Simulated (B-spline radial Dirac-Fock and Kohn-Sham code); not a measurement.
# How the binding energies of No⁵⁹⁺ add up

System: nobelium as No⁵⁹⁺ in the configuration [Kr] 4d7; nuclear rms radius 5.8989 fm (A = 259).

Input of the calculation (task.json; shells as n, l, electrons):

```json
{"items": [{
  "Z": 102,
  "q": 59,
  "cfg": [[1, 0, 2], [2, 0, 2], [2, 1, 6], [3, 0, 2], [3, 1, 6], [3, 2, 10], [4, 0, 2], [4, 1, 6], [4, 2, 7]],
  "A": 259,
  "rrms": 5.8989,
  "do": ["binding"]
}]}
```

Run with: `python xray_run.py task.json out`

Method: multi-electron Dirac-Fock with separately optimised hole states, Breit and Lamb-shift corrections added in first order. Computed with an atomic code on a B-spline grid. Electron correlation is not included. Energies are counted from the vacuum level. Subshells whose hole state is unreliable or did not converge are left out.

All terms are in eV, carry their sign (relaxation lowers the binding energy) and add up to the binding energy; ⟨r⟩ is the mean radius of the orbital in the initial state.

```
  subshell  −ε (Koopmans)  relaxation    Gaunt  retardation  self-energy  vacuum polarisation  binding energy  ⟨r⟩ (bohr)
    K (1s)       153693.3      -78.04  -771.48        75.65      -527.48               155.28        152547.2       0.012
   L1 (2s)        32761.1      -32.59  -102.03         8.52       -93.24                27.03         32568.7       0.048
L2 (2p1/2)        31798.4      -39.07  -168.00        14.42       -13.75                 4.70         31596.7       0.038
L3 (2p3/2)        25303.0      -30.88  -100.69        25.26        -8.76                -0.73         25187.2       0.050
   M1 (3s)        10976.5       -9.34   -23.00         2.11       -22.37                 6.58         10930.5       0.124
M2 (3p1/2)        10542.6      -10.68   -36.32         2.56        -3.97                 1.29         10495.5       0.116
M3 (3p3/2)         8956.7       -8.11   -21.76         5.62        -2.58                -0.23               ?       0.136
M5 (3d5/2)         8004.0       -9.83   -11.74         1.73         0.47                -0.24          7984.4       0.122
   N1 (4s)         5001.1       -1.60    -7.57         0.82        -7.21                 2.13          4987.7       0.253
N2 (4p1/2)         4796.8       -1.79   -11.52         0.91        -1.26                 0.43          4783.6       0.248
N3 (4p3/2)         4278.7       -1.34    -6.89         1.95        -0.86                -0.08          4271.4       0.278
 N4,5 (4d)         3921.2       -1.46    -4.13         0.69         0.21                -0.08          3916.4       0.273
```

Q: Which binding energy belongs in the row of M3 (3p3/2)?

A: 8929.6 eV, the sum of the terms in that row (to rounding).

For the deepest level, K (1s), the Breit terms make up -0.456 % of the binding energy, QED -0.244 % and orbital relaxation -0.051 %.

Spin-orbit splittings: 2p 6409.6 eV, 3p 1565.9 eV, 4p 512.1 eV.

Going to the tabulated ground configuration of the next ion removes an electron from N4,5 (4d), computed at 3916.4 eV. NIST lists 3878 ± 7 eV as the ionisation energy of this species (theoretical), -38.38 eV from the computed value. Where a p, d or f shell is open in either ion the computed value averages over both j values and all terms, while the table refers to the lowest levels; that difference holds spin-orbit splitting (largest in heavy or highly charged ions), term energies where several electrons share open shells, and correlation, and it can reach 10 % or more.
